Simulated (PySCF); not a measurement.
Work out the structure from these simulated measurements.

Formula: C8H15PS.

| Property | Result |
| --- | --- |
| NMR, other nuclei | isotropic shieldings of nuclei other than C and H, by class: 342 (1 P), 489 (1 S) ppm [GIAO PBE0/pcSseg-1] |
| 1H NMR | chemical shifts (computed TMS as zero) by class: 6.12 (1 H), 5.58 (1 H), 5.32 (1 H), 3.60 (2 H), 2.16 (2 H), 2.14 (2 H), 1.62 (2 H), 1.58 (3 H), -0.49 (1 H) ppm [GIAO PBE0/pcSseg-1] |
| Dipole | 1.87 D [PBE0/pcSseg-1] |
| Rotational structure | rotational constants A, B, C: 1.268, 0.781, 0.630 GHz [PBE0-D3(BJ)/def2-SVP] |
| 13C NMR | chemical shifts (computed TMS as zero) by class: 147.5 (1 C), 124.7 (1 C), 28.3 (2 C), 23.7 (2 C), 10.4 (1 C), 0.9 (1 C) ppm [GIAO PBE0/pcSseg-1] |

The electronic properties come from PySCF, for the isolated species, density fitting. Levels stand in brackets. NMR shifts are as computed; neighbouring signals can stand in another order in a measured spectrum. The structure is a single PBE0-D3(BJ)/def2-SVP conformer in the gas phase; no vibrational or solvent corrections. NMR classes are plain means over equivalent atoms (diastereotopic ones count apart unless rotation or inversion swaps them), as if these changed places fast.

Problem. Give a SMILES that accounts for the data.

Solution. Numbering: `[CH2:1]=[CH:2][P:3]1(=[CH:4][CH3:5])[CH2:6][CH2:7][S:8][CH2:9][CH2:10]1`. 8 carbons fall into 6 classes; from least to most shielded: alkene CH carbon [C2] (147.5 ppm), terminal =CH2 carbon [C1] (124.7 ppm), ring sp3 carbon bound to sulfur [C7/C9] (28.3 ppm, 2 C, up to 2.2 ppm apart in this geometry), ring sp3 carbon bound to phosphorus [C6/C10] (23.7 ppm, 2 C), methyl carbon [C5] (10.4 ppm), carbon bonded to C, P and H [C4] (0.9 ppm). Hydrogen classes from least to most shielded: 1 H on an alkene CH carbon, C2 (6.12 ppm), 1 H on a terminal =CH2 carbon, C1 (5.58 ppm), 1 H on a terminal =CH2 carbon, C1 (5.32 ppm), 2 H on 2 like atoms (sp3 carbon bound to sulfur), C7/C9 (3.60 ppm), 2 H on 2 like atoms (sp3 carbon bound to phosphorus), C6/C10 (2.16 ppm, a mean of values up to 0.8 ppm apart in this geometry), 2 H on 2 like atoms (sp3 carbon bound to sulfur), C7/C9 (2.14 ppm), 2 H on 2 like atoms (sp3 carbon bound to phosphorus), C6/C10 (1.62 ppm, a mean of values up to 0.5 ppm apart in this geometry), 3 H on a methyl carbon, C5 (1.58 ppm, a mean of values up to 0.8 ppm apart in this geometry), 1 H on a carbon bonded to C, P and H, C4 (-0.49 ppm). The other shieldings belong to: 342 ppm, phosphorus bonded to 4 C [P3]; 489 ppm, sulfide sulfur [S8]. The optimised geometry has point group C1 and is an asymmetric top. Structure: `C=CP1(=CC)CCSCC1`. Computed isomers that give other values at the same levels: `C=CCP1(=C)CCSCC1` (rotational constant A: 1.145 GHz; this holds for the one conformer computed); `CC(C)C1=CC[P@](C)(=S)C1` (rotational constant A: 1.876 GHz; this holds for the one conformer computed); `C=C[P@](C)(=S)C1CCCC1` (13C chemical shifts (computed TMS as zero) by class: 147.3 (1 C), 139.9 (1 C), 39.5 (1 C), 31.0 (1 C), 30.0 (1 C), 28.9 (1 C), 28.5 (1 C), 22.2 (1 C) ppm). The assignments are read from this structure; whether some other isomer fits the data as well wasn't checked.

Wall-clock times with 25 atoms in the input: PBE0/pcSseg-1 NMR shielding (2 runs), 76 s to 2.8 min each; PBE0-D3(BJ)/def2-SVP geometry optimisation (3 runs), 3.6 to 7.3 min each. They ran on one thread of various Arm Neoverse processors. Each time covers all that its run computed. The hosts were shared with other jobs, which can slow a run.
